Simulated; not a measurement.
Reaction (formal exchange of groups at the Se–Ga bond): `[GaH2][SeH]` + `C1OCS1` → `[SeH]C1OCS1` + `[GaH3]`

Program: an electronic-structure code. Geometries: PBE0-D4/def2-TZVP. ΔE: electronic, gas phase. CCSD(T)/CBS adds triple-zeta CCSD(T) − MP2 to the extrapolated MP2 energy (def2 sets, frozen cores). DFT in def2-TZVPP. For Ga, Se outer-core shells are correlated without core-valence functions, which leaves a few kJ/mol of doubt a bond. Scalar relativity is left out up to krypton. One conformer a species, not always the lowest.

```
         level  ΔE (kcal/mol)
     r2SCAN-D4           36.5
MP2/def2-TZVPP           35.9
```

(1) What does CCSD(T)/CBS give? (Best estimate.)

Largest T1 diagnostic among the species: 0.013.

Answers

(1) The calculation gave: +37.0 kcal/mol. The listed levels differ from it by -0.5, -1.1 kcal/mol.

From PBE to PBE0 (25 % exact exchange), in def2-TZVPP and without D4, ΔE moves by +1.9 kcal/mol. In def2-TZVPP, CCSD(T) changes the Hartree–Fock value by −5.0 kcal/mol (the triples alone add −1.0 kcal/mol) and MP2 changes it by −5.4 kcal/mol.

CCSD(T)/CBS has its own doubt, a few kJ/mol and more with outer-core shells, so smaller differences from it don't rank the levels.

Wall times of runs on species here (4 to 9 atoms): PBE0-D4/def2-TZVPP single point (4 runs), 0.75 to 3.8 s each on 2 to 4 threads; PBE0-D4/def2-TZVP vibrational analysis (3 runs), 14 to 51 s each on 2 threads. They ran on Arm Neoverse V1 or Intel Xeon Platinum 8581C (where recorded). Some hosts were shared with other jobs. The program was a development build.
